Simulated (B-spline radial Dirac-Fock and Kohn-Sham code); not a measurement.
In the model described below, an M4 (3d3/2) vacancy in astatine as At²⁺, configuration [Xe] 4f14 5d10 6s2 6p3, lives for 0.22 fs, which corresponds to a natural width of 2.99 eV. Out of 1000 such holes, about 35 decay by emitting a photon, 58 by a Coster-Kronig transition that moves the hole within the M shell, and the rest by ordinary Auger emission. The strongest X-ray line is Mβ (M4-N6) at 2697.7 eV, with 95 % of the radiative rate. The strongest electron group is M4-N6N7 near 2436 eV, with 20 % of the non-radiative rate. The Coster-Kronig yields by final subshell (the deeper hole where both stay in the shell) are M5 0.058.

Model: a relativistic independent-particle model: LDA orbitals of the hole state, radiative multipoles to third order, Auger rates from the Coulomb interaction with a continuum orbital, Dirac-Fock energies. Program: a radial finite-basis atomic code.

Values without a named source are computed, but for edge energies of neutral atoms, which are taken from tables.
